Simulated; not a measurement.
All-electron atom: Rf in [Rn] 5f13.5 6d2.5 7s2 (fractional occupations, a model configuration). All-electron calculation, Dirac Kohn-Sham, PBEsol, spin-unpolarised, spherical densities, finite nucleus; open shells fill j = l - 1/2 first; Fermi nuclear charge, rms radius 5.95 fm (estimated from 0.836 A^(1/3) + 0.57 fm). Program: a radial shooting solver on a logarithmic mesh with Libxc functionals.

Spin-orbit splittings of the eigenvalues, e(l+1/2) - e(l-1/2), with zeta = 2 splitting/(2l+1) and mean radii in bohr:

[
 {"shell": "2p", "occ.": "6", "splitting (eV)": "7188", "zeta (eV)": "4792", "<r> j=l-1/2": "0.03663", "<r> j=l+1/2": "0.04864"},
 {"shell": "3p", "occ.": "6", "splitting (eV)": "1708", "zeta (eV)": "1139", "<r> j=l-1/2": "0.1130", "<r> j=l+1/2": "0.1344"},
 {"shell": "3d", "occ.": "10", "splitting (eV)": "317.4", "zeta (eV)": "127.0", "<r> j=l-1/2": "0.1151", "<r> j=l+1/2": "0.1211"},
 {"shell": "4p", "occ.": "6", "splitting (eV)": "471.9", "zeta (eV)": "314.6", "<r> j=l-1/2": "0.2576", "<r> j=l+1/2": "0.2978"},
 {"shell": "4d", "occ.": "10", "splitting (eV)": "81.66", "zeta (eV)": "32.66", "<r> j=l-1/2": "0.2904", "<r> j=l+1/2": "0.3016"},
 {"shell": "4f", "occ.": "14", "splitting (eV)": "23.21", "zeta (eV)": "6.630", "<r> j=l-1/2": "0.2826", "<r> j=l+1/2": "0.2880"},
 {"shell": "5p", "occ.": "6", "splitting (eV)": "126.8", "zeta (eV)": "84.55", "<r> j=l-1/2": "0.5388", "<r> j=l+1/2": "0.6219"},
 {"shell": "5d", "occ.": "10", "splitting (eV)": "18.55", "zeta (eV)": "7.422", "<r> j=l-1/2": "0.6723", "<r> j=l+1/2": "0.6998"},
 {"shell": "5f", "occ.": "13.5", "splitting (eV)": "3.040", "zeta (eV)": "0.8685", "<r> j=l-1/2": "0.9201", "<r> j=l+1/2": "0.9490"},
 {"shell": "6p", "occ.": "6", "splitting (eV)": "20.84", "zeta (eV)": "13.89", "<r> j=l-1/2": "1.254", "<r> j=l+1/2": "1.529"},
 {"shell": "6d", "occ.": "2.5", "splitting (eV)": "0.9520", "zeta (eV)": "0.3808", "<r> j=l-1/2": "2.570", "<r> j=l+1/2": "2.880"}
]

Time and hardware: the calculation behind this needed 0.25 s on one thread (processor not recorded).
